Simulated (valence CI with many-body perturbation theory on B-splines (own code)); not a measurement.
# Bk LXXXIV: electric-dipole lines

Calculated by valence CI with perturbative core correlation (CI+MBPT): four valence electrons over a frozen Dirac-Fock core [Ne], a basis of 11 s, 11 p, 10 d, 8 f, 5 g, 2 h functions for each j, with the one-electron correlation potential Σ1 (screened to all orders), the two-electron term Σ2, the three-electron term Σ3, Breit, model QED; selected single and double excitations, second order for the rest, scaled by the run's own slope (own B-spline code, finite nucleus).

The last digits are not significant, and no measured levels were compared; by estimate large intervals hold to a few tenths of a per cent, small ones and those within an open d or f shell to about a per cent. Among the levels kept, up to 590 cm⁻¹ of a level comes from second order outside the variational space, and about a tenth of that is noise between levels of different J, which matters for small intervals.

Lines 51 to 100 of 542 in falling wavelength, among levels below 5208.4 eV, chosen from the strongest by gf and those to the six lowest levels. Wavelengths and rates use the calculated energies. Electric multipoles are in the length gauge, E1 and E2 with the static RPA response of the core. Weak lines are less certain than strong ones. Lines between different terms over intervals too small for the method are left out, as are lines whose strength nearly cancels. Where a level lies close to another of its J and parity, the split of strength between their lines is uncertain. The highest levels of a list are the least certain.

Levels are named by their leading jj configuration (3d3/2^4 stands for four electrons in 3d with j = 3/2), which in mixed levels can hold well under half, so a name can repeat and another be missing. Letters in brackets count levels of one name in rising energy.

```csv
λ vac (Å),Upper,Lower,A (s⁻¹),S (a.u.) with core polarisation,S without
40.87,(3p1/2^2 3d3/2 3d5/2) J=4,(3s 3p1/2 3d3/2 3d5/2) J=4 [b],6.27e+10,1.90e-02,1.92e-02
40.84,(3p1/2 3p3/2^2 3d3/2) J=2 [b],(3s 3p3/2^2 3d3/2) J=3 [a],8.03e+10,1.35e-02,1.37e-02
40.74,(3s 3p1/2 3p3/2 3d3/2) J=2 [d],(3s^2 3p3/2 3d3/2) J=3,5.94e+10,9.91e-03,1.00e-02
40.72,(3p1/2^2 3d3/2 3d5/2) J=3,(3p1/2^2 3p3/2 3d5/2) J=2,4.92e+10,1.15e-02,1.16e-02
40.63,(3p1/2 3p3/2^2 3d3/2) J=3 [b],(3s 3p3/2^2 3d3/2) J=4,1.09e+11,2.52e-02,2.55e-02
40.62,(3p1/2^2 3p3/2 3d5/2) J=2,(3s 3p1/2 3p3/2 3d5/2) J=3 [b],1.09e+11,1.81e-02,1.83e-02
40.60,(3p1/2^2 3d3/2^2) J=2,(3s 3p1/2 3d3/2^2) J=2 [b],9.24e+10,1.53e-02,1.54e-02
40.51,(3p1/2^2 3d3/2^2) J=2,(3s 3p1/2 3d3/2^2) J=3,1.42e+11,2.33e-02,2.36e-02
40.49,(3p1/2^2 3d3/2 3d5/2) J=2,(3p1/2^2 3p3/2 3d5/2) J=3,1.08e+11,1.77e-02,1.79e-02
40.41,(3p1/2^2 3d5/2^2) J=4,(3s 3p1/2 3d5/2^2) J=5,1.38e+11,4.04e-02,4.09e-02
40.34,(3p1/2^2 3p3/2 3d5/2) J=4,(3s 3p1/2 3p3/2 3d5/2) J=5,8.06e+10,2.35e-02,2.38e-02
40.30,(3p1/2^2 3p3/2^2) J=2,(3s 3p1/2 3p3/2^2) J=3,1.36e+11,2.20e-02,2.23e-02
40.25,(3s 3p1/2 3d3/2^2) J=3,(3s 3p1/2 3p3/2 3d3/2) J=4,1.10e+11,2.49e-02,2.52e-02
40.24,(3p1/2^2 3d3/2 3d5/2) J=4,(3s 3p1/2 3d3/2 3d5/2) J=5,1.39e+11,4.03e-02,4.08e-02
39.95,(3s^2 3p1/2 3d3/2) J=2,(3s^2 3p1/2 3p3/2) J=1,9.66e+07,1.52e-05,1.52e-05
39.62,(3p1/2^2 3d3/2 3d5/2) J=3,(3s 3p1/2 3d3/2 3d5/2) J=4 [a],1.35e+11,2.90e-02,2.94e-02
39.59,(3p1/2^2 3p3/2 3d5/2) J=3,(3s 3p1/2 3p3/2 3d5/2) J=4 [b],6.48e+10,1.39e-02,1.41e-02
39.31,(3p1/2^2 3p3/2 3d3/2) J=1,(3p1/2^2 3p3/2^2) J=2,1.42e+11,1.28e-02,1.29e-02
39.08,(3s 3p1/2^2 3d3/2) J=1,(3s 3p1/2^2 3p3/2) J=2,1.38e+10,1.22e-03,1.23e-03
38.62,(3s 3p1/2 3d3/2 3d5/2) J=4 [b],(3s 3p1/2 3p3/2 3d5/2) J=4 [b],4.12e+10,1.05e-02,1.07e-02
38.51,(3s 3p1/2 3d3/2 3d5/2) J=4 [a],(3s 3p1/2 3p3/2 3d5/2) J=5,5.55e+10,1.41e-02,1.42e-02
37.75,(3s 3p1/2^2 3d3/2) J=2,(3s 3p1/2^2 3p3/2) J=2,1.61e+10,2.14e-03,2.16e-03
36.52,(3p1/2^2 3p3/2 3d5/2) J=4,(3s 3p1/2 3p3/2 3d5/2) J=4 [a],6.15e+10,1.33e-02,1.35e-02
33.36,(3s^2 3p1/2 3d3/2) J=1,(3s^2 3p1/2 3p3/2) J=2,2.18e+10,1.20e-03,1.22e-03
32.32,(3s^2 3p1/2 3d3/2) J=1,(3s^2 3p1/2 3p3/2) J=1,2.23e+09,1.11e-04,1.12e-04
23.30,(3s 3p1/2 3d5/2^2) J=3 [b],(3s^2 3d3/2 3d5/2) J=2,1.29e+11,5.66e-03,5.71e-03
22.89,(3s 3p1/2 3d5/2^2) J=4 [b],(3s^2 3d3/2 3d5/2) J=3,2.35e+11,1.25e-02,1.26e-02
22.43,(3s 3p1/2 3d3/2 3d5/2) J=3 [d],(3s^2 3d3/2^2) J=2,2.93e+11,1.14e-02,1.15e-02
22.10,(3p1/2^2 3d5/2^2) J=4,(3s 3p1/2 3d3/2 3d5/2) J=3 [c],1.60e+11,7.65e-03,7.71e-03
21.40,(3s 3p1/2 3d5/2^2) J=3 [b],(3s 3p1/2 3p3/2 3d5/2) J=2 [d],7.69e+11,2.60e-02,2.63e-02
21.33,(3s 3p1/2^2 3d5/2) J=3,(3s^2 3p1/2 3d3/2) J=2,1.53e+10,5.14e-04,5.19e-04
21.27,(3s 3p1/2 3d3/2 3d5/2) J=3 [b],(3s 3p1/2 3p3/2 3d3/2) J=3 [c],2.19e+11,7.28e-03,7.34e-03
21.15,(3s 3p1/2 3d5/2^2) J=2 [b],(3s 3p1/2 3p3/2 3d5/2) J=2 [d],2.35e+11,5.47e-03,5.52e-03
21.06,(3s 3p1/2 3d3/2 3d5/2) J=4 [b],(3s 3p1/2 3p3/2 3d3/2) J=3 [c],5.17e+11,2.14e-02,2.16e-02
21.03,(3s 3p1/2 3d5/2^2) J=3 [a],(3s 3p1/2 3p3/2 3d5/2) J=2 [c],2.66e+11,8.55e-03,8.63e-03
21.01,(3s 3p1/2 3d5/2^2) J=4 [a],(3s 3p1/2 3p3/2 3d5/2) J=3 [b],1.92e+11,7.93e-03,8.00e-03
20.99,(3s 3p1/2 3d5/2^2) J=5,(3s 3p1/2 3p3/2 3d5/2) J=4 [c],5.87e+11,2.95e-02,2.97e-02
20.96,(3s 3p1/2 3d3/2 3d5/2) J=2 [b],(3s 3p1/2 3p3/2 3d3/2) J=1 [c],2.38e+11,5.40e-03,5.45e-03
20.96,(3s 3p1/2 3d5/2^2) J=4 [b],(3s 3p1/2 3p3/2 3d5/2) J=3 [d],9.32e+11,3.81e-02,3.84e-02
20.84,(3s 3p1/2 3d5/2^2) J=3 [b],(3s 3p1/2 3p3/2 3d5/2) J=3 [d],3.93e+11,1.23e-02,1.24e-02
20.83,(3s 3p1/2 3p3/2 3d5/2) J=2 [b],(3s 3p1/2 3p3/2^2) J=2 [b],3.37e+11,7.51e-03,7.58e-03
20.81,(3s^2 3d5/2^2) J=2,(3s^2 3p3/2 3d5/2) J=1,6.76e+11,1.50e-02,1.52e-02
20.80,(3s 3p1/2 3d5/2^2) J=3 [b],(3s 3p1/2 3p3/2 3d5/2) J=2 [c],6.10e+11,1.90e-02,1.91e-02
20.78,(3s 3p3/2^2 3d5/2) J=1 [a],(3s 3p3/2^3) J=2,7.29e+11,9.69e-03,9.78e-03
20.76,(3s^2 3d5/2^2) J=4,(3s^2 3p3/2 3d5/2) J=3,1.80e+12,7.14e-02,7.21e-02
20.73,(3s 3p3/2^2 3d5/2) J=3 [a],(3s 3p3/2^3) J=2,3.85e+11,1.19e-02,1.20e-02
20.72,(3p1/2^2 3d5/2^2) J=2,(3p1/2^2 3p3/2 3d5/2) J=1,4.11e+11,9.01e-03,9.09e-03
20.69,(3s 3p1/2 3d3/2 3d5/2) J=4 [b],(3s 3p1/2 3p3/2 3d3/2) J=3 [b],3.20e+11,1.26e-02,1.27e-02
20.66,(3s 3p1/2 3d5/2^2) J=1 [a],(3s 3p1/2 3p3/2 3d5/2) J=0,3.87e+11,5.06e-03,5.11e-03
20.66,(3s 3p1/2 3d3/2 3d5/2) J=1 [b],(3s 3p1/2 3p3/2 3d3/2) J=1 [c],6.71e+11,8.76e-03,8.84e-03
```

Time and hardware: the run behind this took 1.7 min of wall time on one thread of Arm Neoverse V2. The host was shared, so the time is rough.
